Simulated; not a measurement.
All-electron atom: neutral iron in [Ar] 3d6 4s2. Calculated with a radial shooting solver on a logarithmic mesh with Libxc functionals: scalar-relativistic Kohn-Sham, LDA (Slater exchange, Perdew-Zunger correlation), spin-polarised, spherical densities, finite nucleus; open shells are filled with parallel spins first; Fermi nuclear charge, rms radius 3.7377 fm.

Unscreened Slater integrals over Kohn-Sham orbitals (cm^-1). They are taken over the spin-up orbitals. Empty in this configuration: 4p.

integral,value
"F0(4s,4s)",68468
"F0(4s,3d)",87232
"G2(4s,3d)",10912
"F0(4s,3p)",89468
"G1(4s,3p)",4848.0
"F0(4s,4p)",55295
"G1(4s,4p)",32817
"F0(3d,3d)",185520
"F2(3d,3d)",83760
"F4(3d,3d)",51732
"F0(3d,3p)",205530
"F2(3d,3p)",95387
"G1(3d,3p)",118210
"G3(3d,3p)",71181
"F0(3d,4p)",63494
"F2(3d,4p)",11558
"G1(3d,4p)",5258.1
"G3(3d,4p)",4036.9
"F0(3p,3p)",231650
"F2(3p,3p)",115480
"F0(3p,4p)",64416
"F2(3p,4p)",8392.6
"G0(3p,4p)",1855.1
"G2(3p,4p)",2078.4
"F0(4p,4p)",47609
"F2(4p,4p)",23795

Derived for the open shells (J is the average intra-shell exchange parameter used in DFT+U). 3d: Racah B = F2/49 - 5 F4/441 = 1123 cm^-1, C = 35 F4/441 = 4106 cm^-1, C/B = 3.66, F4/F2 = 0.618, J = (F2 + F4)/14 = 9678 cm^-1.

The calculation behind this took 0.17 s of wall time on one thread of Arm Neoverse V2. The host was shared, so the time is rough.
